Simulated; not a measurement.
Reactions of CHCl₂NSn, SMILES `N#[C][SnH]([Cl])[Cl]`.

Gas-phase electronic energies from the program, PBE0-D4/def2-TZVP geometries. CCSD(T)/CBS is the MP2 limit (def2-TZVPP, def2-QZVPP) plus CCSD(T) − MP2 in def2-TZVPP, frozen cores. This one scheme is used for every species, atoms too. Functionals use def2-TZVPP. No spin–orbit coupling; open shells (•) take unrestricted orbitals. Spin–orbit coupling would lower the free atoms: a little for Cl. Elements past krypton have def2 core potentials. For Br, Ga, Sn outer-core shells are correlated without core-valence functions, so the limit isn't a true one: a few kJ/mol of doubt a bond, and 10 to 20 or more in all where bonds break to atoms. Scalar relativity is left out up to krypton. One conformer a species, not always the lowest.

| reaction | CCSD(T)/CBS(def2) (kJ/mol) |
| --- | --- |
| `N#[C][SnH]([Cl])[Cl]` → `[Cl][Sn][Cl]` + `C#N` | -31 |
| `N#[C][SnH]([Cl])[Cl]` + CH₃OH → `C[O][SnH]([Cl])[Cl]` + `C#N` | -21 |
| `N#[C][SnH]([Cl])[Cl]` + CH₃NH₂ → `C[NH][SnH]([Cl])[Cl]` + `C#N` | ? |
| `N#[C][SnH]([Cl])[Cl]` + `[OH][GaH2]` → `N#C[O][GaH2]` + `[Cl][SnH2][Cl]` | 71 |
| `N#[C][SnH]([Cl])[Cl]` + `[OH]`• → `N#[C][Sn]([Cl])[Cl]`• + H₂O | -201 |
| `N#[C][SnH]([Cl])[Cl]` + H• → `N#[C][Sn]([Cl])[Cl]`• + H₂ | ? |
| `N#[C][SnH]([Cl])[Cl]` + `C=C` → `C=[CH][SnH]([Cl])[Cl]` + `C#N` | 11 |
| `N#[C][SnH]([Cl])[Cl]` + Cl• → `N#[C][Sn]([Cl])[Cl]`• + HCl | -122 |
| `N#[C][SnH]([Cl])[Cl]` + `CNCF` → `CN(C#N)CF` + `[Cl][SnH2][Cl]` | 60 |
| `N#[C][SnH]([Cl])[Cl]` + HBr → `[Cl][SnH]([Cl])[Br]` + `C#N` | ? |

(1) Fill in the missing values. (Estimate.)

Largest T1 diagnostic: 0.016, for `N#[C][Sn]([Cl])[Cl]`•.

Results:

(1) Computed: `N#[C][SnH]([Cl])[Cl]` + CH₃NH₂ → `C[NH][SnH]([Cl])[Cl]` + `C#N`: -1.2 kJ/mol; `N#[C][SnH]([Cl])[Cl]` + H• → `N#[C][Sn]([Cl])[Cl]`• + H₂: -131.8 kJ/mol; `N#[C][SnH]([Cl])[Cl]` + HBr → `[Cl][SnH]([Cl])[Br]` + `C#N`: -92.0 kJ/mol.

Wall times of runs on species here (2 to 11 atoms): PBE0-D4/def2-TZVPP single point (21 runs), 0.05 to 27 s each on 2 to 4 threads; PBE0-D4/def2-TZVP vibrational analysis (21 runs), 0.15 s to 8.2 min each on 2 to 4 threads, plus one NVIDIA H100 GPU for one of the runs. They ran on various AMD EPYC, Arm Neoverse and Intel Xeon processors (where recorded). Some hosts and some GPUs were shared, so the times are rough. The program was a development build.
